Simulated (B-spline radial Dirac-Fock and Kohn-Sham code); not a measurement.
These are calculated numbers from a B-spline atomic structure program; the model is Dirac-Fock energy differences between relaxed states, corrected for Breit and QED terms. Free neutral atoms.

Problem. Order these X-ray lines by photon energy, lowest first.
A. Lu Lγ2
B. Gd Lγ4
C. Lu Lβ7
D. Tb Lβ15
E. W Lα1
F. Th Lβ2

Solution. D (7353.8 eV), B (8362.7 eV), E (8396.8 eV), C (9182.2 eV), A (10459.2 eV), F (15618.8 eV).
